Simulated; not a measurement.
Reactions of `Cl[Si](Cl)(Cl)[SeH]`.

Program: an electronic-structure code. Geometries: PBE0-D4/def2-TZVP. ΔE: electronic, gas phase. CCSD(T)/CBS is the MP2 limit (def2-TZVPP, def2-QZVPP) plus CCSD(T) − MP2 in def2-TZVPP, frozen cores. This one scheme is used for every species, atoms too. Functionals use def2-TZVPP. B3LYP here is the variant with VWN-RPA as its local correlation; programs differ in this. No spin–orbit coupling; open shells (•) take unrestricted orbitals. Spin–orbit coupling would lower the free atoms: a little for Cl, Si; clearly for Se. Elements past krypton have def2 core potentials. Bonds to Se, Sn are less sure, by a few kJ/mol each and by 10 to 20 or more in all where they break to atoms, as the def2 sets lack core-valence functions. Scalar relativity is left out up to krypton. One conformer a species, not always the lowest. Close contacts that the SMILES don't draw, and that count in the energies: Se···Al 2.74 Å in `[OH][Al]([F])[CH2][SeH]`.

| reaction | B3LYP-D4 (eV) | ωB97M-V (eV) | ωB97X-V (eV) | PBE-D4 (eV) | CCSD(T)/CBS(def2) (eV) |
| --- | --- | --- | --- | --- | --- |
| `Cl[Si](Cl)(Cl)[SeH]` + `CO[Si](F)(F)F` → `F[Si](F)(F)O[Si](Cl)(Cl)Cl` + `C[SeH]` | -1.10 | -1.10 | -1.07 | -0.94 | -1.11 |
| `Cl[Si](Cl)(Cl)[SeH]` + `[Cl][SnH3]` → `[Cl][SnH2][SeH]` + `Cl[SiH](Cl)Cl` | -0.24 | -0.21 | -0.22 | -0.20 | -0.28 |
| `Cl[Si](Cl)(Cl)[SeH]` → `[SeH]`• + `Cl[Si](Cl)Cl`• | 3.35 | 3.54 | 3.56 | 3.46 | 3.67 |
| `Cl[Si](Cl)(Cl)[SeH]` + `FB[SiH3]` → `FB([SiH3])[SeH]` + `Cl[SiH](Cl)Cl` | -0.24 | -0.23 | -0.24 | -0.28 | -0.25 |
| `Cl[Si](Cl)(Cl)[SeH]` + `[CH3][Al]([OH])[F]` → `[OH][Al]([F])[CH2][SeH]` + `Cl[SiH](Cl)Cl` | 1.10 | 1.08 | 1.06 | 1.09 | 1.06 |
| `Cl[Si](Cl)(Cl)[SeH]` → 3 Cl• + H• + Se• + Si• | 18.49 | 19.00 | 19.05 | 19.26 | 19.02 |
| `Cl[Si](Cl)(Cl)[SeH]` + `BSC=C` → `C=CS[Si](Cl)(Cl)Cl` + `B[SeH]` | 0.20 | 0.22 | 0.21 | 0.21 | 0.20 |
| `Cl[Si](Cl)(Cl)[SeH]` + `CO[SiH2][SnH3]` → `CO[SiH2][SeH]` + `Cl[Si](Cl)(Cl)[SnH3]` | -0.13 | -0.14 | -0.14 | -0.11 | -0.14 |
| `Cl[Si](Cl)(Cl)[SeH]` + `[SnH4]` → `Cl[Si](Cl)(Cl)[SnH3]` + H₂Se | 0.30 | 0.36 | 0.34 | 0.28 | 0.31 |
| `Cl[Si](Cl)(Cl)[SeH]` + H₂O → `O[Si](Cl)(Cl)Cl` + H₂Se | -0.51 | -0.54 | -0.55 | -0.37 | -0.45 |

Largest T1 diagnostic: 0.014, for `FB[SiH3]`.

Wall times of runs on species here (2 to 12 atoms): PBE-D4/def2-TZVPP single point (23 runs), 0.25 to 8.6 s each on 2 to 4 threads, plus one NVIDIA H100 GPU for 2 of the runs; B97M-V/def2-TZVPP single point (20 runs), 0.55 to 19 s each on 2 to 4 threads, plus one NVIDIA H100 GPU for one of the runs; MP2/def2-QZVPP single point (17 runs), 4.4 to 44 s each on 2 to 4 threads, plus one NVIDIA H100 GPU for 2 of the runs; PBE0-D4/def2-TZVP vibrational analysis (20 runs), 0.8 s to 6.9 min each on 2 to 4 threads, plus one NVIDIA H100 GPU for one of the runs. They ran on various AMD EPYC, Arm Neoverse and Intel Xeon processors (where recorded). Some hosts and some GPUs were shared, and the program was a development build.
